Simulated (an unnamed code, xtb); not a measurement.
# C2H2BF: 4 structures ranked

4 gas-phase structures of C2H2BF, found in a search over its isomers (lower ones may exist). Each was relaxed with GFN2-xTB:

A. `C=C=BF`, a singlet
B. `BC#CF`, a singlet
C. `C#CBF`, a singlet
D. `FB1C=C1`, a singlet

Question: Estimate their order in r2SCAN-D4/def2-SVP energy at these geometries, lowest first.

Answer: Calculated order at r2SCAN-D4/def2-SVP: D (0.0), C (7.7), A (29.7), B (69.4) kcal/mol.

Energies above the lowest of each column, in kcal/mol; the last columns are at B3LYP/6-31G* geometries and were run for some of them only (a dash: not run or not comparable):

| structure | GFN2-xTB | HF/STO-3G | r2SCAN-D4/def2-SVP | B3LYP/6-31G* | CCSD(T)/def2-TZVPP |
| --- | --- | --- | --- | --- | --- |
| D | 16.0 | 0.0 | 0.0 | 0.0 | 0.9 |
| C | 0.0 | 2.2 | 7.7 | 1.9 | 0.0 |
| A | 24.0 | 46.1 | 29.7 | 26.9 | 29.2 |
| B | 34.1 | 49.7 | 69.4 | – | – |

CCSD(T)/def2-TZVPP has C and D within 1 kcal/mol of each other at the bottom, and every level picks one of them. CCSD(T)/def2-TZVPP orders those it was run on as C (0.0), D (0.9), A (29.2) kcal/mol. Less than 1 kcal/mol parts C and D, so the order within that pair means little. Frequencies (B3LYP/6-31G*) were run for A, C, D alone.

Over these structures GFN2-xTB departs from r2SCAN-D4/def2-SVP by 13.6 kcal/mol on average once a common shift is removed. The r2SCAN-D4/def2-SVP energy: about 0.6 s on a shared host (unnamed code, xtb 6.7.1 (Pople sets with spherical d functions)).

Hardware for the timed runs behind this: one thread of Intel Xeon 6975P-C (Granite Rapids). The machines were shared with other jobs. The unnamed code was a development build.
